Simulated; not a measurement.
Coupled-cluster diagnostics for Cu(CNMe)(SH) (C₂H₄CuNS).

Geometry of the singlet (PBE0-D4/def2-SVP):

```xyz
9

C    -0.054   -0.116   -0.292
C     0.526   -0.177    2.213
Cu   -0.466   -0.092   -2.082
N     0.208   -0.140    0.844
S    -0.942   -0.126   -4.180
H     0.769   -1.208    2.512
H    -0.329    0.176    2.808
H     1.394    0.467    2.415
H    -1.107    1.217   -4.237
```

Correlated methods freeze 17 core orbitals. Another isomer (singlet) lies 0.59 eV lower at PBE0-D4/def2-TZVP; other spin states weren't run for this one.

Estimate the CCSD(T) correlation energy, the shares of MP2 and (T), T1 and the reference's ⟨S²⟩ for: charge 0, singlet, own geometry in def2-SVP; and the rough time on 2 threads of AMD EPYC 9R45 on a shared host.


| state | basis | correlation (eV) | MP2 share (%) | (T) share (%) | T1 | ⟨S²⟩ (pure) | wall time |
| --- | --- | --- | --- | --- | --- | --- | --- |
| charge 0, singlet, own geometry | def2-SVP | -25.083 | 96.6 | 4.3 | 0.024 | 0.00 (0.00) | 4.6 s |
Customary marks for T1 are 0.02 (closed shells), 0.045 (open shells) and about 0.05 (3d metals). T1 exceeds 0.02 in 1 of 1 rows and 0.045 in 0; the higher it lies, the less the single-reference result can be trusted.
